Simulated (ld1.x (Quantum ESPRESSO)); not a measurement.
# Pseudopotential generation for thulium (Tm): ultrasoft, PBEsol, scalar-relativistic.

thulium (Tm), ultrasoft, made with ld1.x (Quantum ESPRESSO) 7.5 (PBEsol, scalar-relativistic). Core [Kr] 4d10, reference 4f13 5s2 5p6 5d0 6s2 6p0. Waves: 5s (bound): rcut 1.60, rcutus 1.90 bohr; 6s (bound): rcut 1.60, rcutus 1.90 bohr; 5p (bound): rcut 1.95, rcutus 2.00 bohr; 6p (bound, empty): rcut 1.95, rcutus 2.00 bohr; 5d (bound, empty): rcut 2.45, rcutus 3.20 bohr; 5d channel at 0.25 Ry: rcut 2.45, rcutus 3.20 bohr; 4f (bound): rcut 1.05, rcutus 1.40 bohr; 4f channel at 1 Ry: rcut 1.05, rcutus 1.40 bohr. Local part: all-electron potential smoothed inside 2.25 bohr (lloc = -1). Core correction: none. Augmentation charge: PSQ, radius 0.90 bohr.

All-electron outer shells of the reference configuration (PBEsol, scalar-relativistic, ld1.x):

```tsv
shell	level (eV)	outermost node (bohr)	outermost maximum (bohr)
4p	-325.97	0.26	0.49
4d	-171.48	0.24	0.50
5s	-53.42	0.59	1.10
5p	-26.94	0.64	1.26
6s	-3.89	1.49	3.33
4f	-3.14	–	0.50
6p	-1.10	1.84	4.67
5d	-0.80	0.72	2.10
```

Calculated quality:

- Configuration tests: test run stopped at test 3 of 7 (negative rho)
- Lowest eigenvalue of the overlap operator: -0.12 (s channel); it is negative, so in a basis up to 400 Ry S is not positive definite and the file is unfit for use
- Density cutoff estimated by the generator: 708 Ry

The ghost test of this file was not conclusive. Its overlap operator is not positive definite in a basis up to 400 Ry (lowest eigenvalue s -0.12), so the file is unfit for use: the generalised eigenproblem breaks down once the basis is large enough, and its test numbers describe a broken file.

Generation and tests took about 1.8 s on one core of a shared server CPU.
